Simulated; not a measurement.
The numbers below are computed, except where a source is named.
All-electron atom: the lawrencium ion Lr6+ in [Xe] 4f14 5d10 5f12 6s1 6p6 (not the ground configuration). Level of theory: scalar-relativistic Kohn-Sham, LDA (Slater exchange, Perdew-Wang correlation), spin-polarised, spherical densities, finite nucleus; open shells are filled with parallel spins first (spin-orbit coupling, left out, can overturn this in heavy ions); Fermi nuclear charge, rms radius 5.95 fm (estimated from 0.836 A^(1/3) + 0.57 fm) (a radial shooting solver on a logarithmic mesh with Libxc functionals).

Normalised radial functions P(r) = r R(r), r in bohr:

r,6s down,6p down,5f up
0.0007532,0.0903,0.0025,0.0000
0.001005,0.1057,0.0040,0.0000
0.00134,0.1221,0.0062,0.0000
0.001787,0.1384,0.0097,0.0000
0.002384,0.1530,0.0150,0.0000
0.003179,0.1630,0.0231,0.0000
0.00424,0.1643,0.0352,0.0000
0.005701,0.1507,0.0534,0.0000
0.007604,0.1165,0.0783,0.0001
0.01014,0.0563,0.1109,0.0003
0.01353,-0.0300,0.1493,0.0009
0.01804,-0.1308,0.1861,0.0025
0.02406,-0.2159,0.2055,0.0065
0.03209,-0.2355,0.1823,0.0165
0.0428,-0.1398,0.0912,0.0397
0.05709,0.0712,-0.0676,0.0888
0.07614,0.2880,-0.2315,0.1808
0.1016,0.3038,-0.2686,0.3264
0.1355,-0.0002,-0.0721,0.5029
0.1807,-0.3924,0.2586,0.6222
0.241,-0.3697,0.3745,0.5409
0.3214,0.2000,0.0301,0.1596
0.4286,0.6497,-0.4667,-0.4383
0.5763,0.2375,-0.4568,-0.9774
0.7686,-0.6769,0.1937,-1.1497
1.025,-1.1501,0.8664,-0.9610
1.367,-0.9041,1.0087,-0.6063
1.824,-0.4102,0.6710,-0.2850
2.432,-0.1037,0.2649,-0.0924
3.244,-0.0128,0.0565,-0.0181
4.327,-0.0006,0.0055,-0.0018

6s down (empty): eigenvalue -148.06 eV, 5 radial nodes at r = 0.0123, 0.0524, 0.135, 0.295, 0.623 bohr, <r> = 1.13 bohr, 90 % of the charge inside 1.60 bohr. 6p down: eigenvalue -102.64 eV, 4 radial nodes at r = 0.0510, 0.145, 0.327, 0.716 bohr, <r> = 1.38 bohr, 90 % of the charge inside 1.95 bohr. 5f up: eigenvalue -93.602 eV, 1 radial node at r = 0.349 bohr, <r> = 0.909 bohr, 90 % of the charge inside 1.40 bohr.

Run time: the calculation behind this took 0.35 s (wall time) on one thread (processor not recorded).
